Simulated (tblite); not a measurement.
Compound: C4H5F3OS.
Structure used (GFN2-xTB), in Å, numbered top down from 1:
```
atom  x, y, z in Å
C1    -1.8111    0.8293    0.5374
C2    -1.2964   -0.6074    0.3990
C3     0.1653   -0.6800    0.6827
S4     0.8340   -1.4036    1.9557
O5     0.8849   -0.0193   -0.2963
C6     2.2154    0.0950   -0.2284
F7     2.6129    0.8059   -1.2798
F8     2.8569   -1.0721   -0.2813
F9     2.6463    0.7340    0.8590
H10   -2.8782    0.8531    0.3365
H11   -1.3065    1.4830   -0.1685
H12   -1.6383    1.1972    1.5452
H13   -1.8128   -1.2632    1.0990
H14   -1.4731   -0.9524   -0.6223
```

Level: GFN2-xTB in tblite, geometry and Hessian alike; calculated harmonic values, unscaled, isolated species. The method is semi-empirical: single wavenumbers can be off by several per cent or more. One conformer, not necessarily the lowest.

Harmonic wavenumbers (cm⁻¹): 30.1, 51.4, 82.4, 128.0, 197.4, 202.2, 289.1, 329.0, 394.8, 429.2, 502.4, 539.8, 574.0, 640.4, 766.4, 811.0, 879.4, 1007.8, 1033.4, 1065.8, 1073.5, 1103.2, 1132.3, 1167.9, 1209.9, 1266.1, 1321.5, 1400.6, 1437.5, 1486.6, 1491.4, 2970.8, 3017.3, 3052.3, 3055.9, 3058.0.

A = 2021, B = 1048, C = 819.2 MHz; mass 158.001 u (most abundant isotopes); point group C1, symmetry number 1.

**Question.** Zero-point energy?

**Answer.** ½Σν̃ = 19599 cm⁻¹ = 234.46 kJ/mol.

**Question.** What is S at 298.15 K and 1 bar for an ideal gas of classical rigid rotors and harmonic oscillators?

**Answer.** Translation 171.99, rotation 123.87, vibration 123.72: S = 419.6 J/(mol K).

**Question.** And Cp and H(298.15 K) − H(0)?

**Answer.** Cp = 146.13 J/(mol K), of which vibrations give 112.87 (their classical limit is 36 R = 299.3); H(298.15 K) − H(0) = 28.05 kJ/mol without the zero-point energy, 18.13 from vibrations.

**Question.** How do the functions run with temperature in this model?

**Answer.** 
```csv
T (K),S (J/(mol K)),Cp (J/(mol K)),H − H(0) (kJ/mol),G − H(0) (kJ/mol),ln q(vib)
50,256.3,58.3,2.26,-10.55,0.93
100,302.9,78.2,5.69,-24.61,2.38
373.15,454.9,169.4,39.89,-129.86,9.37
500,509.2,202.0,63.54,-191.08,12.31
750,600.0,244.3,119.83,-330.14,17.67
1000,674.0,269.7,184.33,-489.68,22.47
```

q(vib) and H(0) count from the zero-point level.

**Question.** What must be added to the electronic energy to get the Gibbs energy at 298.15 K and 1 bar?

**Answer.** ZPE + [H(298.15 K) − H(0)] − T·S = 234.46 + 28.05 − 125.10 = 137.41 kJ/mol.

**Question.** Blend soft modes into free rotors: weight 1/[1 + (100 cm⁻¹/ν̃)⁴] for the oscillator and the rest for a rotor with moment μB/(μ + B), μ = h/(8π²ν), B = 10⁻⁴⁴ kg m². What vibrational entropy results?

**Answer.** 108.88 J/(mol K) in place of 123.72, which changes −T·S at 298.15 K by +4.42 kJ/mol.

Hindered rotation and anharmonicity are outside this model. Other conformers, if any are populated, would add a mixing term that is left out. The structure is chiral; the term R ln 2 for an equal mix with its mirror image is left out.

Time and hardware: the GFN2-xTB harmonic vibrations run behind this (14 atoms in its input) took 0.46 s on one thread of Arm Neoverse V1. The host was shared with other jobs, which can slow a run.
